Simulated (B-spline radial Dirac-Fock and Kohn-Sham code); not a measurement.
**Auger parameter of californium: the K level and its strongest K-LL line**

Level of theory: Dirac-Fock ΔSCF + Breit + QED; a radial B-spline solver. The modified Auger parameter α′ is the binding energy plus the kinetic energy of the Auger electron; it does not depend on the energy zero. For free ions it tends to fall with charge, since less charge screens the final holes.

| species | configuration | binding 1s (eV) | Auger line | kinetic (eV) | α′ (eV) |
| --- | --- | --- | --- | --- | --- |
| Cf | [Rn] 5f10 7s2 | 134939.6 | L2L3 J=2 | 89538.7 | 224478.2 |
| Cf | [Rn] 5f10 7s1 7p1 | 134941.2 | L2L3 J=2 | 89537.2 | 224478.3 |
| Cf⁺ | [Rn] 5f10 7s1 | 134946.7 | L2L3 J=2 | 89530.3 | 224477.0 |
| Cf⁺ | [Rn] 5f10 7p1 | 134948.3 | L2L3 J=2 | 89528.8 | 224477.1 |
| Cf⁺ | [Rn] 5f11 | 134940.0 | L2L3 J=2 | 89539.1 | 224479.1 |
| Cf²⁺ | [Rn] 5f10 | 134954.9 | L2L3 J=2 | 89521.1 | 224476.0 |
| Cf²⁺ (Watson 2 Å) | [Rn] 5f10 | 134940.5 | L2L3 J=2 | 89535.5 | 224476.1 |
| Cf³⁺ | [Rn] 5f9 | 134971.8 | L2L3 J=2 | 89501.5 | 224473.3 |
| Cf³⁺ | [Rn] 5f8 6d1 | 134977.9 | L2L3 J=2 | 89494.0 | 224472.0 |
| Cf³⁺ | [Rn] 5f7 6d2 | 134984.3 | L2L3 J=2 | 89486.3 | 224470.6 |
| Cf³⁺ | [Rn] 5f8 7s1 | 134980.2 | L2L3 J=2 | 89491.1 | 224471.3 |
| Cf³⁺ (Watson 2.2 Å) | [Rn] 5f9 | 134952.1 | L2L3 J=2 | 89521.1 | 224473.3 |
| Cf⁴⁺ | [Rn] 5f8 | 134990.3 | L2L3 J=2 | 89480.3 | 224470.6 |
| Cf⁴⁺ (Watson 2.7 Å) | [Rn] 5f8 | 134969.0 | L2L3 J=2 | 89501.7 | 224470.6 |
| Cf⁵⁺ | [Rn] 5f7 | 135010.3 | L2L3 J=2 | 89457.8 | 224468.0 |
| Cf⁵⁺ (Watson 1.8 Å) | [Rn] 5f7 | 134970.3 | L2L3 J=2 | 89497.7 | 224468.1 |
| Cf⁵⁺ (Watson 2 Å) | [Rn] 5f7 | 134974.3 | L2L3 J=2 | 89493.7 | 224468.0 |
| Cf⁶⁺ | [Rn] 5f6 | 135031.6 | L2L3 J=2 | 89433.9 | 224465.5 |
| Cf⁷⁺ | [Rn] 5f5 | 135054.2 | L2L3 J=2 | 89408.7 | 224462.9 |

Values without a named source are computed, but for edge energies of neutral atoms, which are taken from tables.

Run times: of two of the runs behind this, the shorter needed 91 s of wall time and the longer 92 s, on one thread of AMD EPYC 7R43 (Zen 3) or Arm Neoverse N1. The hosts were shared with other jobs.
